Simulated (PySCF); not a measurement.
All of these have the formula C5H7ClO. Computed with TDDFT PBE0/def2-SVPD, vertical, gas phase, core orbitals frozen in the response in PySCF 2.14.0, density-fitted response routines. Geometries: GFN2-xTB; one conformer of each isolated species. Triplets are in the Tamm–Dancoff approximation.

A. `CC/C=C\C(=O)Cl`
B. `CC(=O)/C(C)=C/Cl`
C. `ClC1=CCCCO1`
D. `C[C@@H]1C[C@@H]1C(=O)Cl`

Lowest singlet levels (six at most, fewer where fewer were computed) with oscillator strengths:

1. 239 nm (f 0.001); 201 nm (f 0.004); 185 nm (f 0.160); 179 nm (f 0.067); 176 nm (f 0.064); 160 nm (f 0.007); T1 4.68 eV
2. 325 nm (f 0.000); 232 nm (f 0.318); 205 nm (f 0.000); 181 nm (f 0.003); 175 nm (f 0.006); 175 nm (f 0.013 summed over 2 states) [of 8 roots; the last level is left out, as the window may have cut its degenerate partner]; T1 3.29 eV
3. 212 nm (f 0.011); 198 nm (f 0.040); 191 nm (f 0.119); 178 nm (f 0.045); 176 nm (f 0.009); 173 nm (f 0.013); T1 4.19 eV
4. 288 nm (f 0.000); 225 nm (f 0.005); 224 nm (f 0.375); 207 nm (f 0.010); 184 nm (f 0.000); 175 nm (f 0.000); T1 3.45 eV

Question: Match each spectrum to its molecule.

Answer: 1 = D, 2 = B, 3 = C, 4 = A.
- A: S1 at 4.31 eV, HOMO-1→LUMO (87%), HOMO→LUMO (10%); Löwdin shares by element: HOMO (one of a set within 0.03 eV) carbon 63% or more, oxygen 11% (atoms not listed hold the other 26%); LUMO carbon 62% or more, oxygen 18% (atoms not listed hold the other 20%); HOMO -8.34 and LUMO -2.24 eV.
- B: S1 at 3.81 eV, HOMO→LUMO (96%); Löwdin shares by element: HOMO oxygen 61%, carbon 30% or more; LUMO carbon 59% or more, oxygen 22% (atoms not listed hold the other 20%); HOMO -7.67 and LUMO -1.91 eV.
- C: S1 at 5.85 eV, HOMO→LUMO (57%), HOMO→LUMO+1 (33%); Löwdin shares by element: HOMO carbon 54% or more, oxygen 17%, chlorine 12% (atoms not listed hold the other 16%); LUMO carbon 42% or more, chlorine 10% (atoms not listed hold the other 48%); HOMO -6.59 and LUMO 0.34 eV.
- D: S1 at 5.18 eV, HOMO→LUMO (95%); S1 has the pattern of n→π* at C=O; HOMO -8.43 and LUMO -1.12 eV.

Timing: 4 timed runs behind this (TDDFT PBE0/def2-SVPD; inputs of 14 atoms) needed 29 to 63 s of wall time each, on one thread of Arm Neoverse N1 or Intel Xeon Platinum 8488C (where recorded). Some hosts were shared, so the times are rough.
